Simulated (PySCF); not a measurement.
Order these species by their calculated properties.

Each SMILES stands for a single optimised conformer of the isolated species, non-relativistic unless stated. Electronic properties by PySCF.

Dipoles, sizes and rotational constants follow the conformer. The torsions of the flexible species, by atom-mapped SMILES:
- `[F:1][C@H:2]([Cl:3])[SiH2:4][CH2:5][CH2:6][Cl:7]`: F1–C2–Si4–C5 -173°, C2–Si4–C5–C6 -160°, Si4–C5–C6–Cl7 -48°
- `[O:1]=[CH:2][C@H:3]([SiH3:4])[C:5]([Cl:6])([Cl:7])[Cl:8]`: O1–C2–C3–Si4 -81°, C2–C3–C5–Cl6 -51°
- `[O:1]=[CH:2][CH2:3][SiH2:4][OH:5]`: O1–C2–C3–Si4 68°, C2–C3–Si4–O5 -48°, H–O5–Si4–C3 17°
- `[SiH3:1][O:2]/[C:3](=[CH:4]\[Cl:5])[CH:6]([Cl:7])[Cl:8]`: Si1–O2–C3–C4 8°, O2–C3–C6–Cl7 102°
- `[O:1]=[CH:2][SiH2:3][CH2:4][C:5]([Cl:6])([Cl:7])[Cl:8]`: O1–C2–Si3–C4 2°, C2–Si3–C4–C5 -172°, Si3–C4–C5–Cl6 -57°
- `[CH3:1][C:2]([CH3:3])([CH2:4][SH:5])[Si@H:6]([F:7])[SH:8]`: C1–C2–C4–S5 61°, C1–C2–Si6–F7 56°, H–S5–C4–C2 74°, H–S8–Si6–C2 149°
- `[F:1][CH:2]([F:3])[C@H:4]([SiH3:5])[CH2:6][SiH2:7][CH2:8][SiH3:9]`: F1–C2–C4–Si5 -43°, C2–C4–C6–Si7 -63°, C4–C6–Si7–C8 -48°, C6–Si7–C8–Si9 -167°
- `[CH3:1]/[C:2]([CH:3]=[O:4])=[N:5]\[SiH2:6][SiH2:7][O:8][SiH3:9]`: C1–C2–C3–O4 1°, C2–N5–Si6–Si7 85°, N5–Si6–Si7–O8 -19°, Si6–Si7–O8–Si9 71°

The conformers of `C=C[Si@@](O)(C=O)[SiH2]N[SiH3]`, `CN[SiH](NC)[Si](O)(O)[SiH3]` and `O=C[C@H]1C[SiH2]N([SiH3])[SiH2]O1` aren't listed.

**Question.** Rank by dipole moment, lowest first (B3LYP/def2-SVPD at GFN2-xTB geometries).
A. `F[C@H](Cl)[SiH2]CCCl`
B. `O=C[C@H]([SiH3])C(Cl)(Cl)Cl`
C. `[SiH3]O/C(=C\Cl)C(Cl)Cl`
D. `O=CC[SiH2]O`

**Answer.** C (1.37 D), B (2.04 D), A (2.66 D), D (3.01 D).

**Question.** Give the two extremes of that set in atomic units.

**Answer.** `[SiH3]O/C(=C\Cl)C(Cl)Cl`: 0.54 au; `O=CC[SiH2]O`: 1.18 au.

**Question.** Rank by lowest singlet excitation, highest first (TDDFT B3LYP/def2-SVPD at GFN2-xTB geometries).
A. `F[C@H](Cl)[SiH2]CCCl`
B. `[SiH3]O/C(=C\Cl)C(Cl)Cl`
C. `ClC(Cl)(Cl)C[SiH2]C=O`
D. `O=CC[SiH2]O`

**Answer.** A (6.64 eV), B (5.13 eV), D (4.28 eV), C (3.26 eV).

**Question.** Rank by HOMO energy, highest first (PBE0/pcSseg-1 at GFN2-xTB geometries).
A. `C/C(C=O)=N\[SiH2][SiH2]O[SiH3]`
B. `C=C[Si@@](O)(C=O)[SiH2]N[SiH3]`
C. `S[Si@H](C(C)(C)CS)F`
D. `FC(F)[C@H]([SiH3])C[SiH2]C[SiH3]`
E. `CN[SiH]([Si](O)([SiH3])O)NC`

**Answer.** E (-6.24 eV), B (-6.87 eV), C (-7.03 eV), A (-7.20 eV), D (-8.08 eV).

**Question.** By how much do the two ends of that ranking differ?

**Answer.** By 1.84 eV, between `CN[SiH](NC)[Si](O)(O)[SiH3]` and `FC(F)[C@H]([SiH3])C[SiH2]C[SiH3]`.

**Question.** Rank by lowest triplet excitation (Tamm–Dancoff), lowest first (TDA B3LYP/def2-SVPD at GFN2-xTB geometries).
A. `O[SiH2]CC=O`
B. `O=C[SiH2]CC(Cl)(Cl)Cl`
C. `[SiH3]O/C(=C\Cl)C(Cl)Cl`
D. `F[C@H](Cl)[SiH2]CCCl`

**Answer.** B (2.58 eV), C (3.55 eV), A (3.73 eV), D (6.02 eV).

**Question.** Rank by electronic spatial extent ⟨r²⟩ about the centre of nuclear charge, lowest first (B3LYP/def2-SVPD at GFN2-xTB geometries).
A. `F[C@H](Cl)[SiH2]CCCl`
B. `O=C[SiH2]CC(Cl)(Cl)Cl`
C. `[SiH3]O/C(=C\Cl)C(Cl)Cl`
D. `O=CC[SiH2]O`

**Answer.** D (541 bohr²), A (1922 bohr²), B (2137 bohr²), C (2164 bohr²).

**Question.** Rank by HOMO–LUMO gap, lowest first (PBE0/pcSseg-1 at GFN2-xTB geometries).
A. `FC(F)[C@H]([SiH3])C[SiH2]C[SiH3]`
B. `C=C[Si@@](O)(C=O)[SiH2]N[SiH3]`
C. `O=C[C@H]1C[SiH2]N([SiH2]O1)[SiH3]`
D. `N(/[SiH2][SiH2]O[SiH3])=C(/C)C=O`
E. `CC(C)(CS)[Si@H](F)S`

**Answer.** D (4.59 eV), B (5.11 eV), C (6.49 eV), E (7.01 eV), A (8.51 eV).

Wall time of the runs: TDDFT B3LYP/def2-SVPD (5 runs, 11 to 14 atoms), 34 to 92 s each; PBE0/pcSseg-1 NMR shielding (6 runs, 19 to 23 atoms), 82 s to 2.3 min each. They ran on one thread of Arm Neoverse N1. The times give a sense of scale, and aren't a controlled comparison. The hosts were shared with other jobs.
